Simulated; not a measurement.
The numbers below are computed, except where a source is named.
Charge is removed step by step from the 5d down level of Po2+, starting from [Xe] 4f14 5d(up 5, down 5) 6s2 6p2. Code: a radial shooting solver on a logarithmic mesh with Libxc functionals. Model: scalar-relativistic Kohn-Sham, BLYP, spin-polarised, spherical densities, point nucleus; open shells are filled with parallel spins first (spin-orbit coupling, left out, can overturn this in heavy ions).

removed (e)  E - E(0) (eV)  eigenvalue (eV)  E minus straight line (eV)
0                    0.000          -50.986                       0.000
0.1                  5.171          -52.472                      -0.683
0.2                 10.490          -53.969                      -1.217
0.3                 15.960          -55.477                      -1.601
0.4                 21.581          -56.995                      -1.834
0.5                 27.354          -58.523                      -1.915
0.6                 33.281          -60.061                      -1.842
0.7                 39.361          -61.609                      -1.615
0.8                 45.597          -63.167                      -1.233
0.9                 51.989          -64.734                      -0.695
1                   58.538          -66.310                       0.000

Removing the whole electron costs 58.538 eV by Delta-SCF, against 50.986 eV from minus the eigenvalue at the starting occupation. Slater's transition state (half an electron removed) gives 58.523 eV. Integrating minus the eigenvalue over the occupation (Janak's theorem) gives 58.565 eV. In this scalar-relativistic scheme the density is built from large components alone, so the theorem holds only approximately. The mean slope of the eigenvalue, de/dn, is 15.3 eV per electron.

Timing: 11 timed runs behind this took 0.32 s of wall time each, on one thread (processor not recorded).
